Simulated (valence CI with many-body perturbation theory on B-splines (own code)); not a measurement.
Results of a calculation; reference values are marked as such.
## Ac67+: what the settings do

Method: configuration interaction combined with many-body perturbation theory (CI+MBPT): four valence electrons over a frozen Dirac-Fock core [Ar], radial functions for each j: 6 s, 6 p, 5 d, 5 f, 1 g, with the one-electron correlation potential Σ1, the two-electron term Σ2, the three-electron term Σ3, Breit, model QED; selected CI, second order for the rest, scaled by the run's own slope (own B-spline code, finite nucleus).

No measured spectrum was set against this ion. As an estimate, large intervals hold to a few tenths of a per cent, small ones and those within an open d or f shell to about a per cent. The list stops below the first excitations out of the core. Only levels of the ground parity were solved; by the run's estimate the other parity begins above the list, which can be wrong where configurations are misplaced.

The reference run has the lowest level (3d3/2^4) J=0 and an ionisation energy of 7950.83 eV. Its largest variational space holds 7352 state functions.

Levels are named by their leading jj configuration (3d3/2^4 stands for four electrons in 3d with j = 3/2), which in mixed levels can hold well under half, so a name can repeat and another be missing.

Changed runs:
A. orbitals per symmetry with explicit Σ2 and valence Breit (the others get mean screening factors) 5 → 3
B. scale of Σ2 1 → 0.8; box radius (bohr) 1.6854 → 1.71
C. size limit of the variational space 10000 → 3000; core polarisation of operators on → off
D. correlating orbitals by l 3 3 3 3 1 → 0 0 0 0 0 (bad on purpose)

Excitation energies of the reference run in cm⁻¹, and shifts in cm⁻¹:

```json
{"Level": "(3d3/2^3 3d5/2) J=1", "Reference": "1313540", "A": "-124", "B": "-1224", "C": "-1.3", "D": "-1705"}
{"Level": "(3d3/2^3 3d5/2) J=4", "Reference": "1425460", "A": "-120", "B": "-1247", "C": "-16", "D": "-1017"}
{"Level": "(3d3/2^3 3d5/2) J=2", "Reference": "1476030", "A": "-104", "B": "-565", "C": "-14", "D": "-270"}
{"Level": "(3d3/2^3 3d5/2) J=3", "Reference": "1506220", "A": "-57", "B": "-659", "C": "-18", "D": "-173"}
{"Level": "Ionisation energy (eV)", "Reference": "7950.83", "A": "+0.011", "B": "-1.85", "C": "0", "D": "-0.66"}
```

Run times: 5 timed runs behind this took 18 to 26 s of wall time each (median 21 s), on one thread of Arm Neoverse N1. The hosts were shared, so the times are rough.
